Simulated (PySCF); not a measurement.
**Partial charges of `B[AsH]C(C)(C)C`**

C₄H₁₂AsB.
Numbering: `[BH2:1][AsH:2][C:3]([CH3:4])([CH3:5])[CH3:6]` (hydrogens: H7, H8 on B1; H9 on As2; H10, H11, H12 on C4; H13, H14, H15 on C5; H16, H17, H18 on C6)

Geometry (PBE0-D3(BJ)/def2-SVP, Å), atoms numbered from 1 in this order:
```
atom  x, y, z in Å
B1     2.2819   -0.5842    0.8865
As2    1.0006    0.7992    0.3304
C3    -0.7519   -0.1118   -0.0074
C4    -1.6980    0.9332   -0.5941
C5    -1.2691   -0.5990    1.3432
C6    -0.5939   -1.2814   -0.9748
H7     3.4516   -0.4424    0.6242
H8     1.9372   -1.4699    1.6320
H9     1.4538    1.0775   -1.0907
H10   -2.6873    0.4807   -0.7814
H11   -1.8407    1.7841    0.0895
H12   -1.3267    1.3259   -1.5537
H13   -1.3927    0.2308    2.0564
H14   -2.2541   -1.0795    1.2135
H15   -0.5945   -1.3414    1.7962
H16   -1.5804   -1.7353   -1.1794
H17    0.0583   -2.0646   -0.5601
H18   -0.1691   -0.9599   -1.9380
```

Density: PBE0/pcSseg-1 (PySCF); schemes: Mulliken, IAO, Hirshfeld and ESP-fitted. Isolated species at its PBE0-D3(BJ)/def2-SVP geometry (one conformer only). The calculation is non-relativistic, for arsenic too.

Question: Tabulate the Mulliken, IAO, Hirshfeld and ESP-fitted charges.

Answer: In e:

| atom | environment | Mulliken | IAO | Hirshfeld | ESP-fitted |
| --- | --- | --- | --- | --- | --- |
| B1 | three-coordinate boron | -0.004 | -0.231 | +0.055 | +0.219 |
| As2 | arsenic bonded to B, C and H | -0.012 | +0.275 | +0.108 | -0.322 |
| C3 | sp3 carbon without hydrogen | -0.709 | -0.078 | -0.003 | +0.624 |
| C4 | methyl carbon | -0.152 | -0.407 | -0.122 | -0.530 |
| C5 | methyl carbon | -0.167 | -0.408 | -0.120 | -0.624 |
| C6 | methyl carbon | -0.141 | -0.402 | -0.121 | -0.579 |
| H7 | B–H hydrogen | +0.029 | +0.031 | -0.058 | -0.076 |
| H8 | B–H hydrogen | +0.022 | +0.022 | -0.058 | -0.096 |
| H9 | hydrogen on As2 | +0.056 | -0.025 | -0.020 | +0.083 |
| H10 | methyl hydrogen | +0.115 | +0.133 | +0.040 | +0.131 |
| H11 | methyl hydrogen | +0.123 | +0.139 | +0.036 | +0.132 |
| H12 | methyl hydrogen | +0.118 | +0.136 | +0.037 | +0.138 |
| H13 | methyl hydrogen | +0.122 | +0.138 | +0.037 | +0.164 |
| H14 | methyl hydrogen | +0.117 | +0.135 | +0.041 | +0.144 |
| H15 | methyl hydrogen | +0.131 | +0.139 | +0.038 | +0.179 |
| H16 | methyl hydrogen | +0.111 | +0.130 | +0.037 | +0.143 |
| H17 | methyl hydrogen | +0.124 | +0.137 | +0.037 | +0.143 |
| H18 | methyl hydrogen | +0.117 | +0.136 | +0.036 | +0.128 |

Mean size of the charges over all atoms: ESP-fitted 0.247 e, IAO 0.172 e, Mulliken 0.132 e, Hirshfeld 0.056 e. Each set sums to the total charge, 0, to within 0.001 e. The Mulliken scheme gives each basis function's population to the atom it is centred on and halves the overlap population of two atoms between them.

Lowest charge. The schemes don't all agree: Mulliken C3 (-0.709); IAO C5 (-0.408); Hirshfeld C4 (-0.122); ESP-fitted C5 (-0.624).

Highest charge. The schemes don't all agree: Mulliken H15 (+0.131); IAO As2 (+0.275); Hirshfeld As2 (+0.108); ESP-fitted C3 (+0.624).

Question: How many electrons does the IAO scheme count on C3?

Answer: Z − q = 6 − (-0.078) = 6.078.

Question: Sum the charges by element, for elements with more than one atom.

Answer: 
```
element  atoms  Mulliken     IAO  Hirshfeld  ESP-fitted
      C      4    -1.169  -1.295     -0.366      -1.109
      H     12    +1.186  +1.250     +0.204      +1.212
```

Question: How closely do the schemes follow one another over all atoms?

Answer: Correlation coefficient and root-mean-square difference: IAO with Hirshfeld 0.83, 0.160 e; Hirshfeld with ESP-fitted 0.65, 0.274 e; IAO with ESP-fitted 0.58, 0.256 e; Mulliken with IAO 0.51, 0.202 e; Mulliken with Hirshfeld 0.40, 0.183 e; Mulliken with ESP-fitted -0.01, 0.373 e.

Time and hardware: the PBE0/pcSseg-1 NMR shielding run behind this (18 atoms in its input) needed 30 s of wall time on one thread of Arm Neoverse V1, with a peak memory of 1 GiB. The host was shared with other jobs, which can slow a run.
